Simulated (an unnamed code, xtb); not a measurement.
One start relaxed at several levels (xtb for GFN2-xTB, else the unnamed code in def2-TZVP; the unnamed code runs restricted): CH8OSi2, drawn as OC([SiH3])[SiH3].

```xyz
12

Si    -0.1896    -0.7535     1.3401
O      1.5772    -0.4328    -0.6697
Si    -0.4296     1.3236    -0.8746
C      0.1944    -0.3857    -0.4553
H     -1.6425    -0.6851     1.5564
H      0.4830     0.2322     2.1995
H      0.2909    -2.1022     1.6745
H      1.8260    -1.3933    -0.7046
H     -1.8822     1.3847    -0.6539
H      0.2398     2.3159    -0.0203
H     -0.1375     1.6165    -2.2855
H     -0.3298    -1.1202    -1.1064
```
Charge 0, spin multiplicity 1.

Bonds are judged by distance (1.2 times the sum of covalent radii, 1.32 for bridging hydrogen, 1.5 where pieces are held stiffly; atoms across a flat four-ring of two O, N, S or halogen bridges, and doubly bridged s-block atoms, are not joined).

| level | first stationary point | lowering from it (kcal/mol) | final structure | point group | C–O bonds (Å) | C–Si bonds (Å) | C–H bonds (Å) | lowest mode (cm⁻¹) | rough cost (core-s, shared machine) |
|---|---|---|---|---|---|---|---|---|---|
| GFN2-xTB | minimum | 0.0 | same bonds | C1 | 1.440 | 1.908 to 1.909 | 1.100 | 118 | - |
| PBE | minimum | 0.0 | same bonds | C1 | 1.450 | 1.901 to 1.904 | 1.110 | 113 | 300 |
| PBE0 | minimum | 0.0 | same bonds | C1 | 1.432 | 1.889 to 1.892 | 1.102 | 114 | 600 |

GFN2-xTB: Another start of this set ends 83.5 kcal/mol lower at this level (C[SiH2]O[SiH3]; C1).
PBE: Another start of this set ends 71.0 kcal/mol lower at this level (C[SiH2]O[SiH3]; Cs).
PBE0: Another start of this set ends 74.3 kcal/mol lower at this level (C[SiH2]O[SiH3]; Cs).
